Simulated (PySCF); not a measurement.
Isomers of C9H13F.

All values: PBE0/pcSseg-1 (PySCF) at GFN2-xTB geometries, gas phase, one conformer each.

Question: Rank by the highest IAO charge on any atom, lowest value first.
A. `[CH:1]#[C:2][CH2:3]/[C:4]([CH3:5])=[C:6](\[CH3:7])[CH2:8][CH2:9][F:10]` with C2–C3–C4–C5 -95°, C4–C6–C8–C9 93°, C6–C8–C9–F10 179°
B. `[CH2:1]=[CH:2][CH2:3][C:4]1=[C:5]([F:6])[C@@H:7]1[CH2:8][CH2:9][CH3:10]` with C1–C2–C3–C4 112°, C2–C3–C4–C5 68°, C5–C7–C8–C9 -146°, C7–C8–C9–C10 -178°
C. `[CH3:1][CH2:2][C@@H:3]1[CH2:4][C@@H:5]2[CH:6]=[CH:7][C@@:8]1([F:9])[CH2:10]2` with C1–C2–C3–C4 -70°
D. `[CH2:1]=[CH:2]/[C:3](=[CH:4]\[CH2:5][F:6])[C:7](=[CH2:8])[CH2:9][CH3:10]` with C1–C2–C3–C4 173°, C3–C4–C5–F6 178°, C2–C3–C7–C8 -63°, C3–C7–C9–C10 -66°

Answer: D (+0.161 e), A (+0.199 e), B (+0.257 e), C (+0.305 e).

Question: Rank by dipole moment, lowest first.
A. `[CH2:1]=[CH:2][CH2:3][C@@H:4]1[CH2:5][C@H:6]1/[CH:7]=[CH:8]/[CH2:9][F:10]` with C1–C2–C3–C4 -10°, C2–C3–C4–C5 153°, C5–C6–C7–C8 -147°, C7–C8–C9–F10 -124°
B. `[CH2:1]=[CH:2][CH2:3][C:4]1=[C:5]([F:6])[C@@H:7]1[CH2:8][CH2:9][CH3:10]` with C1–C2–C3–C4 112°, C2–C3–C4–C5 68°, C5–C7–C8–C9 -146°, C7–C8–C9–C10 -178°
C. `[CH2:1]=[CH:2][C@@H:3]1[CH:4]=[C:5]([CH2:6][CH2:7][CH3:8])[C@@H:9]1[F:10]` with C1–C2–C3–C4 -128°, C4–C5–C6–C7 -115°, C5–C6–C7–C8 64°
D. `[CH2:1]=[CH:2][C@:3]([F:4])([C:5]#[C:6][CH3:7])[CH:8]([CH3:9])[CH3:10]` with C1–C2–C3–F4 1°, C2–C3–C8–C9 -58°
E. `[CH2:1]=[CH:2]/[C:3](=[CH:4]\[CH2:5][F:6])[C:7](=[CH2:8])[CH2:9][CH3:10]` with C1–C2–C3–C4 173°, C3–C4–C5–F6 178°, C2–C3–C7–C8 -63°, C3–C7–C9–C10 -66°
F. `[CH2:1]=[C:2]([CH3:3])[C@@:4]1([CH:5]([CH3:6])[CH3:7])[CH:8]=[C:9]1[F:10]` with C1–C2–C4–C5 -22°, C2–C4–C5–C6 170°

Answer: F (0.98 D), B (1.43 D), C (1.67 D), E (1.86 D), D (2.09 D), A (2.51 D).

Question: Rank by HOMO–LUMO gap, lowest first.
A. `[CH2:1]=[CH:2][C:3]1=[CH:4][C@@H:5]([F:6])[C@H:7]([CH2:8][CH3:9])[CH2:10]1` with C1–C2–C3–C4 176°, C5–C7–C8–C9 67°, C3–C4–C5–F6 -132°, C4–C5–C7–C8 141°, C5–C7–C10–C3 -17°, C2–C3–C10–C7 -170°
B. `[F:1][CH2:2][C:3]1=[C:4]([CH:5]2[CH2:6][CH2:7][CH2:8][CH2:9]2)[CH2:10]1` with F1–C2–C3–C4 3°, C3–C4–C5–C6 -115°, C4–C5–C6–C7 162°, C5–C6–C7–C8 -24°, C6–C7–C8–C9 -1°, C7–C8–C9–C5 25°
C. `[CH2:1]=[CH:2]/[C:3](=[CH:4]\[CH2:5][F:6])[C:7](=[CH2:8])[CH2:9][CH3:10]` with C1–C2–C3–C4 173°, C3–C4–C5–F6 178°, C2–C3–C7–C8 -63°, C3–C7–C9–C10 -66°
D. `[CH2:1]=[CH:2][C@:3]([F:4])([C:5]#[C:6][CH3:7])[CH:8]([CH3:9])[CH3:10]` with C1–C2–C3–F4 1°, C2–C3–C8–C9 -58°
E. `[CH:1]#[C:2][CH2:3]/[C:4]([CH3:5])=[C:6](/[CH3:7])[CH2:8][CH2:9][F:10]` with C2–C3–C4–C5 81°, C4–C6–C8–C9 86°, C6–C8–C9–F10 178°
F. `[CH2:1]=[CH:2][CH2:3][C:4]1=[C:5]([F:6])[C@@H:7]1[CH2:8][CH2:9][CH3:10]` with C1–C2–C3–C4 112°, C2–C3–C4–C5 68°, C5–C7–C8–C9 -146°, C7–C8–C9–C10 -178°

Answer: C (5.47 eV), A (5.82 eV), F (6.84 eV), E (7.00 eV), B (7.25 eV), D (7.50 eV).

All values together:

```
                         SMILES  μ (D)  HOMO (eV)  LUMO (eV)  lowest IAO charge (e)  highest IAO charge (e)  lowest Hirshfeld charge (e)  highest Hirshfeld charge (e)
             C#CC/C(C)=C(\C)CCF   1.75      -6.79       0.26             -0.431 (C)              +0.199 (H)                   -0.131 (F)                    +0.088 (H)
CC[C@@H]1C[C@@H]2C=C[C@@]1(F)C2   1.91      -7.20       0.17             -0.415 (C)              +0.305 (C)                 -0.117 (C/F)                    +0.099 (C)
            C=C/C(=C\CF)C(=C)CC   1.86      -6.57      -1.09             -0.413 (C)              +0.161 (H)                   -0.124 (F)                    +0.049 (H)
      C=CC[C@@H]1C[C@H]1/C=C/CF   2.51      -7.03       0.06             -0.334 (F)              +0.151 (H)                   -0.136 (F)                    +0.049 (H)
       C=C(C)[C@@]1(C(C)C)C=C1F   0.98      -7.03       0.05             -0.425 (C)              +0.271 (C)                   -0.125 (C)                    +0.089 (C)
          C=C[C@](F)(C#CC)C(C)C   2.09      -7.36       0.14             -0.437 (C)              +0.295 (C)                   -0.126 (C)                    +0.116 (C)
              FCC1=C(C2CCCC2)C1   1.00      -6.74       0.51             -0.327 (F)              +0.156 (H)                   -0.121 (F)                    +0.054 (H)
          C=CCC1=C(F)[C@@H]1CCC   1.43      -6.78       0.06             -0.416 (C)              +0.257 (C)                   -0.118 (C)                    +0.066 (C)
    C=CC1=C[C@@H](F)[C@H](CC)C1   1.97      -6.84      -1.02             -0.419 (C)              +0.170 (C)                   -0.126 (F)                    +0.059 (C)
     C=CC[C@@H]1C[C@@H]1/C=C\CF   2.18      -6.86      -0.01             -0.328 (F)              +0.162 (H)                   -0.126 (F)                    +0.050 (H)
     C=C[C@@H]1C=C(CCC)[C@@H]1F   1.67      -7.25      -0.21             -0.417 (C)              +0.169 (C)                   -0.121 (C)                    +0.061 (C)
             C#CC/C(C)=C(/C)CCF   2.34      -6.80       0.20             -0.427 (C)              +0.200 (H)                   -0.131 (F)                    +0.089 (H)
```

Conformers: `[CH:1]#[C:2][CH2:3]/[C:4]([CH3:5])=[C:6](\[CH3:7])[CH2:8][CH2:9][F:10]` with C2–C3–C4–C5 -95°, C4–C6–C8–C9 93°, C6–C8–C9–F10 179°; `[CH3:1][CH2:2][C@@H:3]1[CH2:4][C@@H:5]2[CH:6]=[CH:7][C@@:8]1([F:9])[CH2:10]2` with C1–C2–C3–C4 -70°; `[CH2:1]=[CH:2]/[C:3](=[CH:4]\[CH2:5][F:6])[C:7](=[CH2:8])[CH2:9][CH3:10]` with C1–C2–C3–C4 173°, C3–C4–C5–F6 178°, C2–C3–C7–C8 -63°, C3–C7–C9–C10 -66°; `[CH2:1]=[CH:2][CH2:3][C@@H:4]1[CH2:5][C@H:6]1/[CH:7]=[CH:8]/[CH2:9][F:10]` with C1–C2–C3–C4 -10°, C2–C3–C4–C5 153°, C5–C6–C7–C8 -147°, C7–C8–C9–F10 -124°; `[CH2:1]=[C:2]([CH3:3])[C@@:4]1([CH:5]([CH3:6])[CH3:7])[CH:8]=[C:9]1[F:10]` with C1–C2–C4–C5 -22°, C2–C4–C5–C6 170°; `[CH2:1]=[CH:2][C@:3]([F:4])([C:5]#[C:6][CH3:7])[CH:8]([CH3:9])[CH3:10]` with C1–C2–C3–F4 1°, C2–C3–C8–C9 -58°; `[F:1][CH2:2][C:3]1=[C:4]([CH:5]2[CH2:6][CH2:7][CH2:8][CH2:9]2)[CH2:10]1` with F1–C2–C3–C4 3°, C3–C4–C5–C6 -115°, C4–C5–C6–C7 162°, C5–C6–C7–C8 -24°, C6–C7–C8–C9 -1°, C7–C8–C9–C5 25°; `[CH2:1]=[CH:2][CH2:3][C:4]1=[C:5]([F:6])[C@@H:7]1[CH2:8][CH2:9][CH3:10]` with C1–C2–C3–C4 112°, C2–C3–C4–C5 68°, C5–C7–C8–C9 -146°, C7–C8–C9–C10 -178°; `[CH2:1]=[CH:2][C:3]1=[CH:4][C@@H:5]([F:6])[C@H:7]([CH2:8][CH3:9])[CH2:10]1` with C1–C2–C3–C4 176°, C5–C7–C8–C9 67°, C3–C4–C5–F6 -132°, C4–C5–C7–C8 141°, C5–C7–C10–C3 -17°, C2–C3–C10–C7 -170°; `[CH2:1]=[CH:2][CH2:3][C@@H:4]1[CH2:5][C@@H:6]1/[CH:7]=[CH:8]\[CH2:9][F:10]` with C1–C2–C3–C4 -122°, C2–C3–C4–C5 -88°, C5–C6–C7–C8 159°, C7–C8–C9–F10 -177°; `[CH2:1]=[CH:2][C@@H:3]1[CH:4]=[C:5]([CH2:6][CH2:7][CH3:8])[C@@H:9]1[F:10]` with C1–C2–C3–C4 -128°, C4–C5–C6–C7 -115°, C5–C6–C7–C8 64°; `[CH:1]#[C:2][CH2:3]/[C:4]([CH3:5])=[C:6](/[CH3:7])[CH2:8][CH2:9][F:10]` with C2–C3–C4–C5 81°, C4–C6–C8–C9 86°, C6–C8–C9–F10 178°.

Timing: 12 timed runs behind this (PBE0/pcSseg-1 NMR shielding; inputs of 23 atoms) took 56 s to 2.1 min of wall time each (median 99 s), on one thread of Arm Neoverse N1 or Arm Neoverse V1. The hosts were shared with other jobs, which can slow a run.
